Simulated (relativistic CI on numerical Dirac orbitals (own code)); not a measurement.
# Level scheme of Mc¹⁰⁸⁺

These numbers are calculated, not measured: Dirac-Coulomb-Breit CI, separate exchange-only KLI orbitals for each configuration, QED by a radiative potential, unscaled Slater integrals (own radial code, finite nucleus).

Configuration list (outside the closed core 1s2): 2s²2p³, 2s2p⁴, 2p⁵, 2s²2p²3s, 2s²2p²3p, 2s²2p²3d, 2p⁴3s, 2s2p³3s, 2p⁴3p, 2s²2p²4s, 2p⁴3d, 2s²2p²4p, 2s2p³3p, 2s²2p3s², 2s²2p²4d, 2s²2p²4f, 2s2p³3d, 2s²2p3s3p, 2s²2p3s3d, 2s²2p²5s, 2s²2p²5p, 2s²2p3p², 2s²2p²5d, 2s²2p²5f, 2s²2p²5g, 2s²2p3p3d, 2s²2p3d², 2s2p²3s², 2s2p³4s, 2s2p²3s3p, 2s2p³4p, 2s2p³4d, 2s2p³4f, 2s2p²3s3d, 2s2p²3p², 2s2p²3p3d. Levels of other configurations are missing.

The lowest level is 2s²2p³ ²P°3/2, with 50 % of that term; Hund's rules for 2s²2p³ give ⁴S° with J = 3/2, of which the calculation keeps J, while another term leads.

```tsv
No.	Configuration	Term	J	E (eV)	%	Next component (%)	jj configuration (%)
1	2s²2p³	²P°	3/2	0.0	50	28 ²D°	2p3/2 (100)
2	2s²2p³	⁴S°	3/2	12987.5	56	44 ²D°	2p1/2 2p3/2^2 (100)
3	2s²2p³	²D°	5/2	12996.3	100		2p1/2 2p3/2^2 (100)
4	2s²2p³	²P°	1/2	13118.6	100		2p1/2 2p3/2^2 (100)
5	2s2p⁴	⁴P	5/2	13590.1	67	33 ²D	2s 2p3/2^2 (100)
6	2s2p⁴	²S	1/2	13804.1	66	23 ⁴P	2s 2p3/2^2 (100)
7	2s2p⁴	²P	3/2	13808.8	55	34 ²D	2s 2p3/2^2 (100)
8	2s²2p²3s	⁴P	1/2	19739.3	45	33 ²S	2p1/2^2 3s (100)
9	2s²2p²3p	²P°	1/2	19923.2	48	37 ⁴D°	2p1/2^2 3p1/2 (100)
10	2s²2p²3p	²P°	3/2	23758.8	37	19 ⁴D°	2p1/2^2 3p3/2 (100)
11	2s²2p²3d	²D	3/2	23899.5	44	31 ⁴F	2p1/2^2 3d3/2 (100)
12	2s²2p²3d	²D	5/2	24636.7	38	17 ⁴D	2p1/2^2 3d5/2 (100)
13	2s²2p³	²P°	3/2	26209.2	50	28 ²D°	2p3/2^3 (99)
14	2s2p⁴	⁴P	3/2	26681.5	88	8 ²D	2s 2p1/2 2p3/2^3 (100)
15	2s2p⁴	²D	5/2	26712.6	67	33 ⁴P	2s 2p1/2 2p3/2^3 (100)
16	2s2p⁴	²D	3/2	26875.0	59	41 ²P	2s 2p1/2 2p3/2^3 (100)
17	2s2p⁴	²P	1/2	26879.9	66	34 ⁴P	2s 2p1/2 2p3/2^3 (100)
18	2p⁵	²P°	3/2	27554.4	99		2p3/2^3 (99)
19	2s²2p²4s	⁴P	1/2	30600.1	45	33 ²S	2p1/2^2 4s (100)
20	2s²2p²4p	²P°	1/2	30672.5	48	37 ⁴D°	2p1/2^2 4p1/2 (100)
21	2s²2p²4p	²P°	3/2	32238.8	37	19 ⁴D°	2p1/2^2 4p3/2 (100)
22	2s²2p²4d	²D	3/2	32294.3	44	31 ⁴F	2p1/2^2 4d3/2 (100)
23	2s²2p²4d	²D	5/2	32610.3	38	17 ⁴D	2p1/2^2 4d5/2 (100)
24	2s²2p²4f	²F°	5/2	32630.1	43	29 ⁴G°	2p1/2^2 4f5/2 (100)
25	2s²2p²4f	²F°	7/2	32771.1	39	17 ²G°	2p1/2^2 4f7/2 (100)
26	2s²2p²3s	⁴P	3/2	32785.2	88	9 ²P	2p1/2 2p3/2 3s (100)
27	2s²2p²3s	²D	5/2	32792.0	66	34 ⁴P	2p1/2 2p3/2 3s (100)
28	2s²2p²3s	²P	1/2	32804.0	67	33 ⁴P	2p1/2 2p3/2 3s (100)
29	2s²2p²3s	²D	3/2	32810.3	64	36 ²P	2p1/2 2p3/2 3s (100)
30	2s²2p²3p	⁴P°	1/2	32954.6	50	28 ⁴D°	2p1/2 2p3/2 3p1/2 (100)
31	2s²2p²3p	⁴D°	3/2	32955.6	51	24 ²D°	2p1/2 2p3/2 3p1/2 (100)
32	2s²2p²3p	²F°	5/2	32957.6	51	30 ²D°	2p1/2 2p3/2 3p1/2 (100)
33	2s²2p²3p	²P°	3/2	33094.3	43	23 ²D°	2p1/2 2p3/2 3p1/2 (98)
34	2s2p³3s	⁴P°	5/2	33320.0	50	23 ⁶S°	2s 2p3/2 3s (100)
35	2s2p³3s	²P°	3/2	33389.7	34	22 ⁴S°	2s 2p3/2 3s (99)
36	2s2p³3p	²D	5/2	33513.5	28	21 ⁴P	2s 2p3/2 3p1/2 (100)
37	2s2p³3s	²P°	1/2	33515.1	44	28 ⁴D°	2s 2p3/2 3s (100)
38	2s2p³3p	⁴P	3/2	33524.4	30	18 ⁶P	2s 2p3/2 3p1/2 (100)
39	2s2p³3s	²P°	3/2	33548.9	42	22 ⁴S°	2s 2p3/2 3s (99)
40	2s2p³3p	²P	1/2	33693.8	37	29 ⁴P	2s 2p3/2 3p1/2 (100)
41	2s2p³3p	²D	3/2	33694.8	37	20 ⁴F	2s 2p3/2 3p1/2 (100)
42	2s²2p²5s	⁴P	1/2	35338.1	45	33 ²S	2p1/2^2 5s (100)
43	2s²2p²5p	²P°	1/2	35373.3	48	37 ⁴D°	2p1/2^2 5p1/2 (100)
44	2s²2p²5p	²P°	3/2	36155.5	37	19 ⁴D°	2p1/2^2 5p3/2 (100)
45	2s²2p²5d	²D	3/2	36181.7	44	31 ⁴F	2p1/2^2 5d3/2 (100)
```

Energies count from the lowest computed level; ° marks odd parity. Filled j subshells are mostly left out of the jj labels.

The mean weight of the leading LS term, summed over parents, in these 45 levels is 53 %, and that of the leading jj configuration (from the same eigenvectors) 100 %, so jj coupling describes them better and the LS labels are nominal.

At this charge energies of transitions that change n are usually good to better than 1 %, and those within a shell (Δn = 0) to a few per cent.

LS names give the leading component of a level, which can be under half, so a name can repeat, a term be missing and a line seem to break the LS rules.

Run time: the calculation behind this took 2.4 s (wall time) on one thread (processor not recorded).
